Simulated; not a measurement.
All-electron atom: Ba XLIV in [Ne] 3s2 4s1 (not the ground configuration).

All-electron calculation, Dirac Kohn-Sham, exchange-only LDA, spin-unpolarised, spherical densities, finite nucleus; Fermi nuclear charge, rms radius 4.8378 fm. Program: a radial shooting solver on a logarithmic mesh with Libxc functionals.

Energy parts (eV):
total: -172715.77
kinetic: 186857.40
electron-nucleus: -376254.87
Hartree: 19326.46
exchange: -2644.76

Orbitals (lengths in bohr, moments of r in powers of bohr):
orbital,occ.,eigenvalue (eV),<r^2>,<r^4>,<1/r>,small-component weight
1s1/2,2,-40069.37,0.0008886,2.073e-06,60.67,4.28e-02
2s1/2,2,-8591.861,0.01367,0.0003181,14.49,9.53e-03
2p1/2,2,-8296.085,0.009998,0.0001982,14.44,9.51e-03
2p3/2,4,-7901.016,0.01117,0.0002408,13.19,9.01e-03
3s1/2,2,-3454.652,0.07673,0.008590,5.906,3.70e-03
4s1/2,1,-1842.893,0.2610,0.09331,3.157,1.93e-03

The highest occupied level is 4s1/2 at -1842.9 eV. Summed over all electrons, <r^2> = 0.5083 bohr^2, which gives a Langevin (diamagnetic) susceptibility term of -0.403 x 10^-6 cm^3/mol. The electron density at the nucleus is 3.248e+05 e/bohr^3. The density falls to 0.001 e/bohr^3 at r = 1.03 bohr.

Run time: the calculation behind this took 0.06 s of wall time on one thread (processor not recorded).
